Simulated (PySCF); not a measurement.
Si(OMe)(SMe)3, C₄H₁₂OS₃Si, SMILES CO[Si](SC)(SC)SC (GFN2-xTB optimised geometry):

```
21

C     -1.527     2.034     0.252
O     -0.277     1.438     0.000
Si     0.096    -0.136     0.000
S      2.240    -0.136     0.000
C      2.524     0.806     1.529
S     -0.742    -1.029     1.768
C     -0.331    -2.781     1.488
S     -0.629    -1.183    -1.733
C      0.444    -0.441    -2.998
H     -1.910     1.707     1.219
H     -1.376     3.112     0.255
H     -2.240     1.761    -0.527
H      3.597     0.824     1.686
H      2.027     0.310     2.357
H      2.142     1.813     1.401
H     -0.796    -3.112     0.566
H      0.748    -2.896     1.438
H     -0.729    -3.330     2.334
H      1.481    -0.652    -2.755
H      0.271     0.629    -3.039
H      0.174    -0.904    -3.942
```

Calculation: PBE0/def2-SVP in PySCF.

What are the frontier orbital energies and the dipole moment?

HOMO-2 -7.12 eV, HOMO-1 -6.85 eV, HOMO -6.64 eV, LUMO 0.48 eV, LUMO+1 0.62 eV; dipole moment 0.71 D.

On the same geometry PySCF 2.14.0 with PBE/def2-SVP gives HOMO-2 -5.83 eV, HOMO-1 -5.57 eV, HOMO -5.38 eV, LUMO -0.42 eV, LUMO+1 -0.30 eV; dipole moment 0.69 D.

Meta-Löwdin charges at PBE0/def2-SVP: C1 -0.08, O2 -0.60, Si3 0.87, S4 -0.21, C5 -0.34, S6 -0.21, C7 -0.34, S8 -0.20, C9 -0.34, H10 0.10, H11 0.11, H12 0.10, H13 0.13, H14 0.12, H15 0.12, H16 0.12, H17 0.12, H18 0.13, H19 0.12, H20 0.12, H21 0.13.
